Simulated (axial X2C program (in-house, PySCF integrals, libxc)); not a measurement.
# Spin–orbit effects down a group: molecules with Ca, CCSD

Calculated with an in-house all-electron X2C program for linear molecules (integrals from PySCF), spin-free (one-electron X2C) or two-component (2c: spin–orbit coupling with atomic mean-field Coulomb and Gaunt terms, which also bring small scalar terms), in Dyall basis sets with cores contracted in-house; open shells are unrestricted.

Basis sets: At dyall-cv3z, Br dyall-cv3z, Ca dyall-cv3z, F dyall-av3z, I dyall-cv3z. Frozen shells (counts by l): CaF Ca 3s2p, F 1s, 9 electrons correlated; CaBr Br 3s2p1d, Ca 3s2p, 9 electrons correlated; CaI I 4s3p2d, Ca 3s2p, 9 electrons correlated; CaAt At 5s4p3d1f, Ca 3s2p, 9 electrons correlated. Coupled cluster in natural virtuals with an MP2 remainder. Where the outer core of a metal is frozen, bonds come out longer and ionisation energies lower.

```
molecule   spin-free state  Re (Å)  ωe (cm⁻¹)  De (eV)  2c state  Re 2c (Å)  ωe 2c (cm⁻¹)  De 2c (eV)
     CaF  M_S = 1/2, Λ = 0   1.997      562.2     5.27   Ω = 1/2      1.997         562.6        5.26
    CaBr  M_S = 1/2, Λ = 0   2.658      275.1     3.47   Ω = 1/2      2.658         274.9        3.33
     CaI                 ?       ?          ?        ?         ?          ?             ?           ?
    CaAt  M_S = 1/2, Λ = 0   2.988      208.7     2.58   Ω = 1/2      3.006         201.9        1.82
```

Estimate the 2c Re and ωe of CaI as the mean of its neighbours in the table.

Re ≈ 2.832 Å, ωe ≈ 238.4 cm⁻¹. The CCSD runs give the row below, so the estimate misses by -0.070 Å and 9.2 cm⁻¹.

| molecule | spin-free state | Re (Å) | ωe (cm⁻¹) | De (eV) | 2c state | Re 2c (Å) | ωe 2c (cm⁻¹) | De 2c (eV) |
| --- | --- | --- | --- | --- | --- | --- | --- | --- |
| CaI | M_S = 1/2, Λ = 0 | 2.899 | 229.8 | 2.89 | Ω = 1/2 | 2.902 | 229.2 | 2.60 |

Each entry is the lowest single determinant of a limited PBE0 search at one distance. De goes to single-determinant-based atoms at the same level (for ions the charge split of lowest energy) and is withheld (n/a) where an atom does not fit its ground term or J level. Main or longest-lived isotopes.

Time and hardware: 8 timed runs behind this (inputs of 2 atoms) needed 14 to 34 s of wall time each (median 22 s), on one thread of various Arm Neoverse and Intel Xeon processors. The hosts were shared with other jobs, which can slow a run.
